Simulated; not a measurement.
Results of a calculation; reference values are marked as such.
Ge III, 30 electrons, occupied as [Ar] 3d10 4s2. Code: a radial shooting solver on a logarithmic mesh with Libxc functionals. Model: scalar-relativistic Kohn-Sham, PBE, spin-polarised, spherical densities, finite nucleus; Fermi nuclear charge, rms radius 4.0742 fm.

Local quantities along the radius. ELF = 1/(1 + alpha^2) is the electron localisation function; alpha = (tau - tau_W)/tau_unif compares the Pauli kinetic energy density with that of the uniform gas (summed over spins); -r V(r) is the screened charge that the Kohn-Sham potential of spin up presents (atomic units). tau is taken from the large components.

r (bohr),ELF,alpha,-r V(r)
0.002313,1.000,0.01844,31.74
0.00265,1.000,0.01872,31.70
0.003012,1.000,0.01909,31.65
0.003451,1.000,0.01963,31.59
0.003923,1.000,0.02028,31.53
0.004494,1.000,0.02116,31.45
0.005108,1.000,0.02221,31.37
0.005852,0.999,0.02360,31.27
0.006651,0.999,0.02523,31.17
0.00762,0.999,0.02741,31.04
0.00866,0.999,0.03000,30.91
0.009922,0.999,0.03351,30.74
0.01128,0.999,0.03777,30.57
0.01292,0.998,0.04371,30.36
0.01468,0.997,0.05115,30.14
0.01682,0.996,0.06189,29.87
0.01912,0.994,0.07591,29.59
0.02191,0.991,0.09711,29.26
0.0249,0.984,0.1262,28.91
0.02852,0.971,0.1723,28.50
0.03242,0.946,0.2386,28.07
0.03714,0.892,0.3476,27.57
0.04221,0.797,0.5051,27.06
0.04836,0.639,0.7516,26.45
0.05497,0.473,1.056,25.84
0.06298,0.342,1.387,25.12
0.07157,0.291,1.561,24.39
0.082,0.313,1.481,23.56
0.0932,0.403,1.216,22.75
0.1068,0.549,0.9073,21.84
0.1214,0.678,0.6893,20.93
0.139,0.766,0.5526,19.89
0.158,0.799,0.5021,18.87
0.181,0.780,0.5314,17.74
0.2058,0.692,0.6668,16.64
0.2357,0.503,0.9945,15.43
0.2679,0.313,1.483,14.26
0.307,0.228,1.841,12.99
0.3489,0.276,1.621,11.85
0.3997,0.447,1.113,10.66
0.4543,0.625,0.7747,9.546
0.5205,0.736,0.5994,8.390
0.5915,0.772,0.5433,7.368
0.6777,0.761,0.5607,6.391
0.7703,0.706,0.6447,5.595
0.8825,0.595,0.8253,4.885
1.003,0.448,1.110,4.336
1.149,0.300,1.529,3.868
1.306,0.219,1.888,3.523
1.496,0.209,1.944,3.247
1.701,0.272,1.636,3.058
1.948,0.415,1.186,2.900
2.214,0.584,0.8448,2.764
2.537,0.729,0.6097,2.627
2.883,0.813,0.4799,2.531
3.304,0.858,0.4069,2.471
3.755,0.872,0.3837,2.417
4.302,0.859,0.4059,2.329
4.889,0.810,0.4844,2.232
5.601,0.688,0.6738,2.141
6.366,0.471,1.059,2.079

On this mesh the ELF has minima near r = 0.072, 0.31, 1.5 bohr, which separate the shells, and maxima near 0.16 (0.80), 0.59 (0.77), 3.8 (0.87).

Self-consistent cycle (total energy in hartree, residual of the potential): 1: -2091.701812, 8e+00; 2: -2096.440995, 4e+00; 3: -2097.899994, 6e-01; 4: -2097.880962, 8e-01; 5: -2097.968208, 2e-01; 6: -2097.979052, 4e-02; 7: -2097.979433, 4e-03; 8: -2097.979434, 2e-03; 9: -2097.979434, 4e-04; 10: -2097.979434, 1e-04; 11: -2097.979434, 1e-04; 12: -2097.979434, 7e-06; 13: -2097.979434, 8e-08; 14: -2097.979434, 6e-08; 15: -2097.979434, 7e-09; 16: -2097.979434, 2e-09.

Cost: the calculation behind this took 0.16 s on one thread of Arm Neoverse V2. The host was shared with other jobs.
